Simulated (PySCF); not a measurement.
C$_{3}$H$_{10}$N (SMILES CC[NH2+]C), charge +1, singlet, at a GFN2-xTB geometry.

The PySCF input:
```python
from pyscf import gto, scf, dft

mol = gto.Mole()
mol.atom = '''
    C     1.21296475   -0.43505659    1.05745699
    C     0.49340484    0.73006851    0.40560672
    N    -0.22912828    0.30572748   -0.83364535
    C    -1.42679703   -0.52369353   -0.58580884
    H     1.90138003   -0.91149101    0.36319589
    H     1.79585188   -0.06458150    1.89576360
    H     0.52350240   -1.17871165    1.44533444
    H     1.21504360    1.49985744    0.12601840
    H    -0.23433377    1.16776361    1.09065133
    H     0.42852521   -0.22443572   -1.42056931
    H    -0.51217892    1.14132391   -1.35893829
    H    -2.12795182    0.01940297    0.04481675
    H    -1.91645003   -0.76834228   -1.52611082
    H    -1.14692605   -1.44878838   -0.08817373
'''
mol.basis = 'cc-pvtz'
mol.charge = 1
mol.verbose = 4
mol.build()

mf = dft.RKS(mol)
mf.xc = 'r2scan'
mf = mf.density_fit(auxbasis='def2-universal-jkfit')
mf.kernel()
```

**Question.** What is the computed HOMO energy (DF-R2SCAN/cc-pVTZ in PySCF)?

**Answer.** -13.85 eV

**Question.** What is the computed HOMO-LUMO gap (DF-R2SCAN/cc-pVTZ)?

**Answer.** 9.13 eV

**Question.** What is the computed Mulliken (on the basis functions themselves) charges in atom order (DF-R2SCAN/cc-pVTZ)?

**Answer.** C1 -0.24, C2 -0.11, N3 0.15, C4 -0.16, H5 0.10, H6 0.13, H7 0.11, H8 0.14, H9 0.14, H10 0.16, H11 0.17, H12 0.13, H13 0.13, H14 0.14

**Question.** Predict the total energy from DF-R2SCAN/cc-pVTZ.

**Answer.** -174.801155 Ha

**Question.** Roughly what does it cost on one core?

**Answer.** very roughly 80 core-seconds.
